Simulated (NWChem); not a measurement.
```
          SMILES         formula  geometry optimised at
-  -------------  --------------  ---------------------
A      FC1=COCC1          C4H5FO    PBE-D3(BJ)/def2-SVP
B         C1OCO1          C2H4O2          PBE0/def2-SVP
C  [Pb]([F])[OH]  PbHOF, singlet          PBE0/def2-SVP
D    [AlH2][PH2]           AlPH4          PBE0/def2-SVP
```

### Question
Rank by vertical ionisation energy (ΔSCF), lowest first, as NWChem gives it at B3LYP/def2-SVP; def2 core potentials past Kr. Flexible species stand in one conformer each, which need not be the lowest.

### Answer
A (8.33 eV), D (9.40 eV), B (9.68 eV), C (10.26 eV)
